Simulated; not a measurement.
## Nudged elastic band run: CH4O2Si

input.yaml

```yaml
crystal:
  periodic: [false, false, false]
  atoms:
    - { symbol: O, position_ang: [-1.414282, 1.231708, -0.536273] }
    - { symbol: Si, position_ang: [0.01445, 0.71542, 0.108405] }
    - { symbol: C, position_ang: [0.510518, -1.016009, 0.365721] }
    - { symbol: O, position_ang: [1.046761, -0.236528, -0.800196] }
    - { symbol: H, position_ang: [-1.896679, 0.62906, -1.116121] }
    - { symbol: H, position_ang: [0.560392, 1.861671, 0.851547] }
    - { symbol: H, position_ang: [-0.11681, -1.864633, 0.053924] }
    - { symbol: H, position_ang: [1.295649, -1.320689, 1.073003] }
basis:
  gaussian: { orbitals: def2-SVP }
hamiltonian:
  xc: b3lyp
neb:
  order_check: false
  images: 7
  f_tol: 0.05
  max_iterations: 60
  optimiser: fire
  climbing: immediate
  final_atoms:
    - { symbol: O, position_ang: [-1.14085063, 1.2285733, -0.74338894] }
    - { symbol: Si, position_ang: [-0.1089922, 0.48844577, 0.32051] }
    - { symbol: C, position_ang: [-0.03617317, -1.20781379, 0.94363402] }
    - { symbol: O, position_ang: [1.12475884, -0.39790219, -0.52752459] }
    - { symbol: H, position_ang: [-1.65211314, 0.66280538, -1.3354951] }
    - { symbol: H, position_ang: [0.41975896, 1.60230652, 1.13274403] }
    - { symbol: H, position_ang: [-0.59551541, -1.92213754, 0.30757987] }
    - { symbol: H, position_ang: [1.98912576, -0.45427745, -0.09804929] }
  initial_path:
    images:
      - { positions_ang: [[-1.414282, 1.231708, -0.536273], [0.01445, 0.71542, 0.108405], [0.510518, -1.016009, 0.365721], [1.046761, -0.236528, -0.800196], [-1.896679, 0.62906, -1.116121], [0.560392, 1.861671, 0.851547], [-0.11681, -1.864633, 0.053924], [1.295649, -1.320689, 1.073003]] }
      - { positions_ang: [[-1.40753737, 1.21526357, -0.54278116], [-0.00233161, 0.71097532, 0.13604096], [0.47107985, -1.02388414, 0.43616754], [1.02703796, -0.26710684, -0.72872332], [-1.84273497, 0.65310385, -1.17659508], [0.53859204, 1.85218423, 0.87230787], [-0.14930281, -1.87090024, 0.1225254], [1.36519592, -1.26963575, 0.8810678]] }
      - { positions_ang: [[-1.40079273, 1.19881914, -0.54928933], [-0.01911322, 0.70653065, 0.16367691], [0.43164169, -1.03175928, 0.50661409], [1.00731491, -0.29768569, -0.65725065], [-1.78879095, 0.67714771, -1.23706916], [0.51679207, 1.84269746, 0.89306873], [-0.18179563, -1.87716748, 0.1911268], [1.43474285, -1.2185825, 0.6891326]] }
      - { positions_ang: [[-1.3940481, 1.18237471, -0.55579749], [-0.03589483, 0.70208597, 0.19131287], [0.39220354, -1.03963443, 0.57706063], [0.98759187, -0.32826453, -0.58577797], [-1.73484692, 0.70119156, -1.29754325], [0.49499211, 1.83321069, 0.9138296], [-0.21428844, -1.88343472, 0.2597282], [1.50428977, -1.16752925, 0.4971974]] }
      - { positions_ang: [[-1.38730346, 1.16593028, -0.56230565], [-0.05267644, 0.69764129, 0.21894883], [0.35276539, -1.04750957, 0.64750718], [0.96786883, -0.35884337, -0.5143053], [-1.68090289, 0.72523541, -1.35801733], [0.47319214, 1.82372391, 0.93459047], [-0.24678126, -1.88970195, 0.3283296], [1.57383669, -1.11647601, 0.3052622]] }
      - { positions_ang: [[-1.32569025, 1.18159104, -0.60757647], [-0.06675538, 0.64534241, 0.24433912], [0.25553075, -1.08758562, 0.72153889], [1.00709133, -0.36860808, -0.51761012], [-1.67370545, 0.7096279, -1.35238677], [0.45983385, 1.76836957, 0.98412886], [-0.3339648, -1.89781085, 0.32314217], [1.67765896, -0.95092637, 0.20443433]] }
      - { positions_ang: [[-1.26407705, 1.19725179, -0.65284729], [-0.08083432, 0.59304353, 0.26972941], [0.15829611, -1.12766168, 0.7955706], [1.04631383, -0.37837278, -0.52091495], [-1.66650802, 0.69402039, -1.34675621], [0.44647555, 1.71301522, 1.03366725], [-0.42114834, -1.90591975, 0.31795474], [1.78148123, -0.78537673, 0.10360645]] }
      - { positions_ang: [[-1.20246384, 1.21291255, -0.69811812], [-0.09491326, 0.54074465, 0.29511971], [0.06106147, -1.16773773, 0.86960231], [1.08553634, -0.38813749, -0.52421977], [-1.65931058, 0.67841289, -1.34112566], [0.43311726, 1.65766087, 1.08320564], [-0.50833187, -1.91402864, 0.3127673], [1.88530349, -0.61982709, 0.00277858]] }
      - { positions_ang: [[-1.14085063, 1.2285733, -0.74338894], [-0.1089922, 0.48844577, 0.32051], [-0.03617317, -1.20781379, 0.94363402], [1.12475884, -0.39790219, -0.52752459], [-1.65211314, 0.66280538, -1.3354951], [0.41975896, 1.60230652, 1.13274403], [-0.59551541, -1.92213754, 0.30757987], [1.98912576, -0.45427745, -0.09804929]] }
```

Command:

```bash
$ dft run input.yaml --threads 1 --pin off --max-ram 2048MiB --backend cpu --events-out ev --progress --plain --runs-dir out
```

Output, in part (warnings, iteration lines, the closing report on the highest movable image, with atoms numbered from 0):

```
NEB end point (image 0): max|allowed force component| = 8.788e-3 eV/Å (the criterion of neb.relax_end_points is 1.000e-2)
NEB end point (image 8): max|allowed force component| = 2.318e-2 eV/Å (the criterion of neb.relax_end_points is 1.000e-2)
NEB iter   1: max|band force component| = 7.080e0 eV/Å  barrier→ = 3.8003 eV  barrier← = 1.3221 eV  CI = image 5  Δτ_max = 0.1118 Å  (226 SCF iters)
NEB iter   2: max|band force component| = 2.812e0 eV/Å  barrier→ = 3.3535 eV  barrier← = 0.8753 eV  CI = image 5  Δτ_max = 0.0473 Å  (199 SCF iters)
NEB iter   3: max|band force component| = 1.721e0 eV/Å  barrier→ = 3.1973 eV  barrier← = 0.7191 eV  CI = image 5  Δτ_max = 0.0759 Å  (185 SCF iters)
NEB iter   4: max|band force component| = 9.536e-1 eV/Å  barrier→ = 3.0514 eV  barrier← = 0.5732 eV  CI = image 5  Δτ_max = 0.0164 Å  (194 SCF iters)
NEB iter   5: max|band force component| = 7.705e-1 eV/Å  barrier→ = 3.0193 eV  barrier← = 0.5412 eV  CI = image 5  Δτ_max = 0.0132 Å  (190 SCF iters)
NEB iter   6: max|band force component| = 5.970e-1 eV/Å  barrier→ = 2.9966 eV  barrier← = 0.5184 eV  CI = image 5  Δτ_max = 0.0109 Å  (187 SCF iters)
NEB iter   7: max|band force component| = 4.889e-1 eV/Å  barrier→ = 2.9795 eV  barrier← = 0.5013 eV  CI = image 5  Δτ_max = 0.0205 Å  (188 SCF iters)
NEB iter   8: max|band force component| = 3.903e-1 eV/Å  barrier→ = 2.9533 eV  barrier← = 0.4751 eV  CI = image 5  Δτ_max = 0.0276 Å  (183 SCF iters)
NEB iter   9: max|band force component| = 3.108e-1 eV/Å  barrier→ = 2.9295 eV  barrier← = 0.4513 eV  CI = image 5  Δτ_max = 0.0310 Å  (185 SCF iters)
NEB iter  10: max|band force component| = 2.314e-1 eV/Å  barrier→ = 2.9165 eV  barrier← = 0.4383 eV  CI = image 5  Δτ_max = 0.0310 Å  (186 SCF iters)
NEB iter  11: max|band force component| = 3.179e-1 eV/Å  barrier→ = 2.9159 eV  barrier← = 0.4377 eV  CI = image 5  Δτ_max = 0.0014 Å  (185 SCF iters)
NEB iter  12: max|band force component| = 3.039e-1 eV/Å  barrier→ = 2.9154 eV  barrier← = 0.4372 eV  CI = image 5  Δτ_max = 0.0026 Å  (143 SCF iters)
NEB iter  13: max|band force component| = 2.766e-1 eV/Å  barrier→ = 2.9143 eV  barrier← = 0.4361 eV  CI = image 5  Δτ_max = 0.0038 Å  (151 SCF iters)
NEB iter  14: max|band force component| = 2.421e-1 eV/Å  barrier→ = 2.9129 eV  barrier← = 0.4347 eV  CI = image 5  Δτ_max = 0.0048 Å  (164 SCF iters)
NEB iter  15: max|band force component| = 2.104e-1 eV/Å  barrier→ = 2.9113 eV  barrier← = 0.4331 eV  CI = image 5  Δτ_max = 0.0054 Å  (166 SCF iters)
NEB iter  16: max|band force component| = 1.784e-1 eV/Å  barrier→ = 2.9097 eV  barrier← = 0.4315 eV  CI = image 5  Δτ_max = 0.0058 Å  (168 SCF iters)
NEB iter  17: max|band force component| = 1.739e-1 eV/Å  barrier→ = 2.9080 eV  barrier← = 0.4298 eV  CI = image 5  Δτ_max = 0.0065 Å  (172 SCF iters)
NEB iter  18: max|band force component| = 1.777e-1 eV/Å  barrier→ = 2.9062 eV  barrier← = 0.4280 eV  CI = image 5  Δτ_max = 0.0084 Å  (174 SCF iters)
NEB iter  19: max|band force component| = 1.577e-1 eV/Å  barrier→ = 2.9044 eV  barrier← = 0.4262 eV  CI = image 5  Δτ_max = 0.0104 Å  (177 SCF iters)
NEB iter  20: max|band force component| = 1.412e-1 eV/Å  barrier→ = 2.9027 eV  barrier← = 0.4246 eV  CI = image 5  Δτ_max = 0.0013 Å  (176 SCF iters)
NEB iter  21: max|band force component| = 1.279e-1 eV/Å  barrier→ = 2.9026 eV  barrier← = 0.4244 eV  CI = image 5  Δτ_max = 0.0024 Å  (142 SCF iters)
NEB iter  22: max|band force component| = 1.081e-1 eV/Å  barrier→ = 2.9025 eV  barrier← = 0.4243 eV  CI = image 5  Δτ_max = 0.0034 Å  (152 SCF iters)
NEB iter  23: max|band force component| = 1.003e-1 eV/Å  barrier→ = 2.9023 eV  barrier← = 0.4241 eV  CI = image 5  Δτ_max = 0.0041 Å  (158 SCF iters)
NEB iter  24: max|band force component| = 1.036e-1 eV/Å  barrier→ = 2.9020 eV  barrier← = 0.4238 eV  CI = image 5  Δτ_max = 0.0045 Å  (166 SCF iters)
NEB iter  25: max|band force component| = 1.156e-1 eV/Å  barrier→ = 2.9016 eV  barrier← = 0.4235 eV  CI = image 5  Δτ_max = 0.0052 Å  (167 SCF iters)
NEB iter  26: max|band force component| = 1.065e-1 eV/Å  barrier→ = 2.9010 eV  barrier← = 0.4228 eV  CI = image 5  Δτ_max = 0.0064 Å  (164 SCF iters)
NEB iter  27: max|band force component| = 8.243e-2 eV/Å  barrier→ = 2.9001 eV  barrier← = 0.4219 eV  CI = image 5  Δτ_max = 0.0009 Å  (169 SCF iters)
NEB iter  28: max|band force component| = 7.822e-2 eV/Å  barrier→ = 2.9000 eV  barrier← = 0.4219 eV  CI = image 5  Δτ_max = 0.0017 Å  (138 SCF iters)
NEB iter  29: max|band force component| = 8.352e-2 eV/Å  barrier→ = 2.8999 eV  barrier← = 0.4217 eV  CI = image 5  Δτ_max = 0.0025 Å  (144 SCF iters)
NEB iter  30: max|band force component| = 7.930e-2 eV/Å  barrier→ = 2.8997 eV  barrier← = 0.4215 eV  CI = image 5  Δτ_max = 0.0033 Å  (145 SCF iters)
NEB iter  31: max|band force component| = 6.471e-2 eV/Å  barrier→ = 2.8994 eV  barrier← = 0.4212 eV  CI = image 5  Δτ_max = 0.0039 Å  (149 SCF iters)
NEB iter  32: max|band force component| = 6.503e-2 eV/Å  barrier→ = 2.8991 eV  barrier← = 0.4209 eV  CI = image 5  Δτ_max = 0.0043 Å  (158 SCF iters)
NEB iter  33: max|band force component| = 6.009e-2 eV/Å  barrier→ = 2.8987 eV  barrier← = 0.4205 eV  CI = image 5  Δτ_max = 0.0051 Å  (164 SCF iters)
NEB iter  34: max|band force component| = 6.832e-2 eV/Å  barrier→ = 2.8982 eV  barrier← = 0.4200 eV  CI = image 5  Δτ_max = 0.0058 Å  (164 SCF iters)
NEB iter  35: max|band force component| = 6.132e-2 eV/Å  barrier→ = 2.8976 eV  barrier← = 0.4194 eV  CI = image 5  Δτ_max = 0.0064 Å  (165 SCF iters)
NEB iter  36: max|band force component| = 7.735e-2 eV/Å  barrier→ = 2.8971 eV  barrier← = 0.4189 eV  CI = image 5  Δτ_max = 0.0077 Å  (167 SCF iters)
NEB iter  37: max|band force component| = 7.227e-2 eV/Å  barrier→ = 2.8966 eV  barrier← = 0.4184 eV  CI = image 5  Δτ_max = 0.0089 Å  (170 SCF iters)
NEB iter  38: max|band force component| = 5.326e-2 eV/Å  barrier→ = 2.8961 eV  barrier← = 0.4180 eV  CI = image 5  Δτ_max = 0.0106 Å  (173 SCF iters)
NEB iter  39: max|band force component| = 9.395e-2 eV/Å  barrier→ = 2.8957 eV  barrier← = 0.4175 eV  CI = image 5  Δτ_max = 0.0030 Å  (180 SCF iters)
NEB iter  40: max|band force component| = 1.843e-1 eV/Å  barrier→ = 2.8956 eV  barrier← = 0.4175 eV  CI = image 5  Δτ_max = 0.0015 Å  (152 SCF iters)
NEB iter  41: max|band force component| = 4.838e-2 eV/Å  barrier→ = 2.8956 eV  barrier← = 0.4174 eV  CI = image 5  Δτ_max = 0.0000 Å  (329 SCF iters)
Total energy: -13065.31699159 eV, -480.1415434511 hartree
Atom 0 at    -1.266575     1.174594    -0.643572 Å, force    -0.000375    -0.010345     0.007061 eV/Å
Atom 1 at     0.000127     0.611026     0.253249 Å, force     0.006730     0.001345     0.001221 eV/Å
Atom 2 at     0.259368    -1.114144     0.817832 Å, force    -0.030425     0.004763     0.019306 eV/Å
Atom 3 at     1.166064    -0.230660    -0.678755 Å, force     0.007802     0.002231     0.008823 eV/Å
Atom 4 at    -1.661928     0.593383    -1.305076 Å, force     0.001256    -0.015102     0.009356 eV/Å
Atom 5 at     0.441403     1.768810     1.048417 Å, force     0.004538     0.006767    -0.006177 eV/Å
Atom 6 at    -0.403480    -1.862340     0.343116 Å, force    -0.009044     0.009179    -0.024043 eV/Å
Atom 7 at     1.465021    -0.940670     0.164798 Å, force     0.019518     0.001162    -0.015547 eV/Å
Dipole moment:    -0.350968    -0.053782    -0.101596 e Å
```

The forces met the threshold. Another band between the same ends (7 images) ends at a top of the same energy, where a vibrational analysis finds 1 clearly imaginary mode. The orbitals stay closed-shell, which can raise the energy where a bond breaks towards radicals; this wasn't checked here.

Final band (atoms are numbered from 1 in the order of the input):

```
image  path coordinate (Å)  energy (eV)  C3–O4 (Å)  C3–H8 (Å)  O4–H8 (Å)
    0                 0.00         0.00       1.50       1.10       2.18
    1                 0.32         0.03       1.50       1.10       2.16
    2                 0.63         0.29       1.56       1.08       2.01
    3                 0.95         1.12       1.74       1.08       1.78
    4                 1.26         2.21       1.88       1.15       1.49
    5                 1.59         2.90       1.96       1.38       1.14
    6                 1.91         2.68       2.07       1.77       0.99
    7                 2.23         2.54       2.10       2.12       0.97
    8                 2.56         2.48       2.04       2.40       0.97
```

Run time: 11 min on 1 thread of Arm Neoverse V1 (shared host), peak memory 0.15 GiB.
